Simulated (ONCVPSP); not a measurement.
tungsten: ONCV pseudisation with LDA (Perdew-Wang 92), scalar-relativistic reference atom.

ONCVPSP 4.0.1 input, shortened (lines: element, Z, core and valence counts, functional; n l f; lmax; l rc ep ncon nbas qcut; lloc lpopt rc5 dvloc0; l nproj debl; icmod fcfact rcfact), LDA (Perdew-Wang 92), scalar-relativistic:

```
  W 74.00   11    3  -001012      upf
    1    0    2.00
    2    0    2.00
    2    1    6.00
    3    0    2.00
    3    1    6.00
    3    2   10.00
    4    0    2.00
    4    1    6.00
    4    2   10.00
    4    3   14.00
    5    0    2.00
    5    1    6.00
    5    2    4.00
    6    0    2.00
    2
    0    2.15    0.00    4    9    3.60
    1    1.80    0.00    5    9    8.40
    2    2.75    0.00    3    8    5.30
    4    5    1.50    1.00
    0    2    2.90
    1    2    1.80
    2    3    0.30
    3    2.25    1.10
```

All-electron outer shells of the reference configuration (LDA (PZ), scalar-relativistic, ld1.x):

| shell | level (eV) | outermost node (bohr) | outermost maximum (bohr) |
| --- | --- | --- | --- |
| 5p | -43.38 | 0.57 | 1.09 |
| 4f | -33.46 | – | 0.43 |
| 6s | -5.91 | 1.28 | 2.64 |
| 5d | -4.68 | 0.63 | 1.50 |

**Question.** Is a potential produced?

**Answer.** No. ONCVPSP 4.0.1 stopped with "optimize: ERROR ps0norm > uunorm, code will stop": the continuity conditions at rc already need more norm inside rc than the all-electron wave has, so norm conservation cannot be met. It happened in the s channel.

The ONCVPSP run behind this lasted 0.48 s of wall time on one thread (processor not recorded).
